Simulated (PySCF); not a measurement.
Ionisation energy of Ac⁷⁶⁺ by level of theory

Ac⁷⁶⁺ [Ne] 3s2 3p1 (2P) → Ac⁷⁷⁺ [Ne] 3s2 (1S), as a difference of total energies. All numbers are calculated (PySCF 2.14, scalar relativity by spin-free X2C-1e, in an uncontracted even-tempered set (17 s from 25 bohr⁻², ratio 2.5; 12 p from 33 bohr⁻², ratio 2.5; 4 d from 120 bohr⁻², ratio 2.7; 4 f from 190 bohr⁻², ratio 2.7)). Correlated levels: outer shells: 1s2 frozen; virtual orbitals above 40 to 60 times the deepest correlated orbital energy dropped. The calculations carry no spin-orbit coupling.

| method | ionisation energy (eV) |
| --- | --- |
| UHF | 10039.8 |
| LDA | 10040.9 |
| PBE | 10043.6 |
| PBE0 | 10043.0 |
| r2SCAN | 10042.9 |
| MN15 | 10065.0 |
| BLYP | 10045.2 |
| MP2 (outer shells) | 10040.7 |
| SCS-MP2 (outer shells) | 10040.6 |

A first-order spin-orbit estimate (lowest level to lowest level, LS coupling) adds 530.8 eV.

Breit and QED terms and the two-electron picture change are absent.

First order in ζ underestimates the shift of j = l − 1/2 levels at high Z.

For comparison: 10660 ± 110 eV (theoretical estimate listed by NIST; NIST Atomic Spectra Database, ionization energies).
